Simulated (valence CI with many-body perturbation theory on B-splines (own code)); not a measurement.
# Level structure of Lr LXXXVIII

Computed by valence CI with perturbative core correlation (CI+MBPT): six valence electrons over a frozen Dirac-Fock core [Ne], a basis of 9 s, 9 p, 8 d, 6 f, 3 g, 1 h functions for each j, with the one-electron correlation potential Σ1 (screened to all orders), the two-electron term Σ2, the three-electron term Σ3, Breit, model QED; selected single and double excitations, second order for the rest, scaled by the run's own slope (own B-spline code, finite nucleus).

No measured spectrum was set against this ion. As an estimate, large intervals hold to a few tenths of a per cent, small ones and those within an open d or f shell to about a per cent. Among the levels kept, up to 1400 cm⁻¹ of a level comes from second order outside the variational space, and about a tenth of that is noise between levels of different J, which matters for small intervals.

Levels 46 to 54 of 54, with energies above the lowest level, (3s^2 3p1/2^2 3p3/2^2) J=2. "Leading %" is the weight of the configuration and term that name the level; weights of strongly mixed levels are sums over their largest components and can fall short, so below about 35 % the name and the second component can differ from the true leading terms, or belong to a minority configuration. In the jj column 3d3/2^4 stands for four electrons in 3d with j = 3/2. Lifetimes count E1, E2, E3, M1 and M2 decay at the calculated energies, and are blank where another channel may lead or the interval is too uncertain; long ones can be off by a factor of two.

| No. | Configuration | Term | J | E (× 10³ cm⁻¹) | Leading % | Lifetime | Second component | Leading jj |
| --- | --- | --- | --- | --- | --- | --- | --- | --- |
| 46 | 3s²3p³3d | ³F° | 4 | 20811 | 71 | 30.0 ps | 26 % 3s²3p³3d ¹G° | 3s^2 3p1/2 3p3/2^2 3d5/2 (100 %) |
| 47 | 3s²3p³3d | ³G° | 5 | 20840 | 100 | 32.8 ps |  | 3s^2 3p1/2 3p3/2^2 3d5/2 (100 %) |
| 48 | 3s²3p³3d | ³D° | 1 | 20888 | 50 | 1.06 ps | 28 % 3s²3p³3d ¹P° | 3s^2 3p1/2 3p3/2^2 3d5/2 (99 %) |
| 49 | 3s²3p²3d² | ⁵G | 3 | 20892 | 22 | 18.4 fs | 14 % 3s²3p²3d² ³F | 3s^2 3p1/2 3p3/2 3d3/2^2 (69 %) |
| 50 | 3s²3p²3d² | ³H | 4 | 20893 | 36 | 47.1 fs | 17 % 3s²3p²3d² ¹G | 3s^2 3p1/2 3p3/2 3d3/2^2 (93 %) |
| 51 | 3s²3p³3d | ¹S° | 0 | 20910 | 57 | 1.20 ps | 42 % 3s²3p³3d ³P° | 3s^2 3p1/2 3p3/2^2 3d5/2 (99 %) |
| 52 | 3s3p⁴3d | ³D | 1 | 21002 | 23 | 14.7 fs | 16 % 3s²3p²3d² ⁵F | 3s 3p1/2^2 3p3/2^2 3d3/2 (59 %) |
| 53 | 3s3p⁴3d | ³D | 2 | 21053 | 17 | 10.9 fs | 12 % 3s3p⁴3d ³F | 3s 3p1/2^2 3p3/2^2 3d3/2 (65 %) |
| 54 | 3s²3p³3d | ³D° | 2 | 21090 | 43 | 6.53 ps | 40 % 3s²3p³3d ³P° | 3s^2 3p1/2 3p3/2^2 3d5/2 (100 %) |

Run time: the run behind this took 8.7 min on one thread of Intel Xeon at 2.3 GHz. The host was shared with other jobs.
